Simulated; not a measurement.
Ideal-gas functions of `[CH3][Sn]([F])([F])[SH]` at 600 K and 1 bar, from a frequency run at PBE0-D4/def2-TZVP.

Molar mass 204.82 g/mol, point group Cs (symmetry number 1), electronic degeneracy 1, moments of inertia 183.113, 293.568, 308.747 u Å². Harmonic wavenumbers (cm⁻¹, unscaled): 36, 52, 104, 134, 151, 170, 184, 371, 553, 625, 628, 699, 788, 792, 1230, 1445, 1447, 2705, 3080, 3187, 3188.

Use S(trans) = R[1.5 ln M + 2.5 ln T − 1.1517]; rotational temperatures θ = 24.2544 K / I; S(rot) = R[ln(√π/σ · √(T³/θAθBθC)) + 1.5]; for each mode x = 1.438777 ν̃/T, S = R[x/(eˣ − 1) − ln(1 − e⁻ˣ)] and H = RT x/(eˣ − 1); 1 cm⁻¹ = 0.0119627 kJ/mol; R = 8.31446 J/(mol·K).

By hand: the entropy, in J/(mol·K).

Translation 189.8. Rotation: θ = 0.1325, 0.0826, 0.0786 K, giving 126.4. Vibration, mode by mode: 28.68, 25.63, 19.88, 17.79, 16.81, 15.83, 15.18, 9.56, 6.55, 5.69, 5.65, 4.93, 4.16, 4.13, 1.80, 1.19, 1.19, 0.09, 0.04, 0.03, 0.03, in all 184.9. Electronic 0.0. Sum 501.1 J/(mol·K).

By hand: H − E and G − E in kJ/mol, counted from the electronic energy.

Zero-point energy ½ × 21569 × 0.0119627 = 129.0; thermal vibration 47.3; translation, rotation and pV give 4 RT = 20.0. H − E = 196.3 kJ/mol, and G − E = 196.3 − 600 × 501.1/1000 = -104.4 kJ/mol.

Vibration gives 37 % of the entropy, 92.0 J/(mol·K) of it from the modes under 150 cm⁻¹: soft modes count most, and the harmonic formula is weakest for them. The sum counts one conformer and one mirror image; others add a mixing term.

Wall times of runs on this molecule (9 atoms): PBE0-D4/def2-TZVP vibrational analysis, 2.4 min; PBE0-D4/def2-TZVP relaxation, 3.1 min. They ran on 4 threads (processor not recorded). The program was a development build.
